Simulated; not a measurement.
All-electron atom: Np XLIX in [Kr] 4d9. Method: non-relativistic Kohn-Sham, LDA (Slater exchange, Perdew-Wang correlation), spin-unpolarised, spherical densities, point nucleus; relativity is left out, which matters for an element this heavy; computed with a radial shooting solver on a logarithmic mesh with Libxc functionals.

Normalised radial functions P(r) = r R(r), r in bohr:

r	3d
0.001585	0.0002
0.001787	0.0003
0.002015	0.0004
0.002272	0.0005
0.002562	0.0007
0.002888	0.0010
0.003256	0.0015
0.003672	0.0021
0.00414	0.0029
0.004668	0.0041
0.005263	0.0058
0.005934	0.0082
0.00669	0.0114
0.007543	0.0160
0.008505	0.0222
0.009589	0.0308
0.01081	0.0426
0.01219	0.0586
0.01374	0.0801
0.0155	0.1089
0.01747	0.1472
0.0197	0.1974
0.02221	0.2627
0.02504	0.3464
0.02824	0.4522
0.03184	0.5837
0.0359	0.7439
0.04047	0.9350
0.04563	1.1568
0.05145	1.4066
0.05801	1.6776
0.06541	1.9582
0.07375	2.2319
0.08315	2.4773
0.09375	2.6702
0.1057	2.7860
0.1192	2.8036
0.1344	2.7105
0.1515	2.5065
0.1708	2.2059
0.1926	1.8374
0.2172	1.4394
0.2448	1.0533
0.2761	0.7142
0.3113	0.4448
0.3509	0.2520
0.3957	0.1283
0.4461	0.0580
0.503	0.0230
0.5672	0.0078
0.6395	0.0022
0.721	0.0005
0.8129	0.0001
0.9166	0.0000
1.033	0.0000

3d: eigenvalue -5944.8 eV, 0 radial nodes, <r> = 0.137 bohr, 90 % of the charge inside 0.211 bohr.

Run time: the run behind this took 0.06 s (wall time) on one thread (processor not recorded).
